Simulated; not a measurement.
`[SiH3]N[SiH2][GaH2]` + HCl → `[SiH3]N[SiH2]Cl` + `[GaH3]` at 700 K and 1 bar (cleavage of the Si–Ga bond).

Computed with an electronic-structure code on PBE0-D4/def2-TZVP structures; ΔE is electronic, products minus reactants. CCSD(T)/CBS adds triple-zeta CCSD(T) − MP2 to the extrapolated MP2 energy (def2 sets, frozen cores). This one scheme is used for every species. For Ga outer-core shells are correlated without core-valence functions, which leaves a few kJ/mol of doubt a bond. Scalar relativity is left out up to krypton. Each species was taken in one conformer, which may not be the lowest.

```tsv
species	CCSD(T)/CBS energy (Eh)	H − E (kJ/mol)	S (J/(mol·K))
`[SiH3]N[SiH2][GaH2]`	-2561.63827	283.8	529.8
HCl	-460.38127	38.4	211.8
`[SiH3]N[SiH2]Cl`	-1096.34659	237.0	470.8
`[GaH3]`	-1925.70545	80.8	262.3
```

H − E and S are ideal-gas, rigid-rotor, harmonic terms from PBE0-D4/def2-TZVP, for one conformer and one mirror image of each species. 1 Eh = 2625.50 kJ/mol, R = 8.31446 J/(mol·K).

By hand: ΔE, ΔH, ΔS and ΔG.

ΔE = (-1096.34659) + (-1925.70545) − (-2561.63827) − (-460.38127) = -0.03250 Eh = -85.3 kJ/mol. Δ(H − E) = 237.0 + 80.8 − 283.8 − 38.4 = -4.4, so ΔH = -89.7 kJ/mol. ΔS = 470.8 + 262.3 − 529.8 − 211.8 = -8.5 J/(mol·K). ΔG = -89.7 − 700 × (-8.5)/1000 = -83.8 kJ/mol.

By hand: the equilibrium constant, and the temperature at which ΔG would vanish if ΔH and ΔS stayed fixed.

log₁₀ K = −ΔG/(RT ln 10) = 6.3. ΔG = 0 at ΔH/ΔS = 10553 K, far beyond where these terms or the molecules hold.

The number of gas molecules stays the same, so ΔS is small and ΔH decides. A doubt of 5 kJ/mol in ΔE shifts log₁₀ K by 0.4 here. Other conformers and mirror images would add mixing entropy, several J/(mol·K) or more a flexible species. Modes under 60 cm⁻¹, often nearly free rotors, make the harmonic entropy too high. These are equilibria of isolated gas molecules and say nothing of rates. Largest T1 diagnostic: 0.013 (customary marks: 0.02 for closed shells, 0.045 for open ones).

Wall-clock times of runs on species here (2 to 12 atoms): PBE0-D4/def2-TZVP relaxation (4 runs), 0.65 s to 2.3 min each; PBE0-D4/def2-TZVP vibrational analysis (4 runs), 1.5 s to 4 min each. They ran on 2 to 4 threads of Arm Neoverse V1 (where recorded). Some hosts were shared, and the program was a development build.
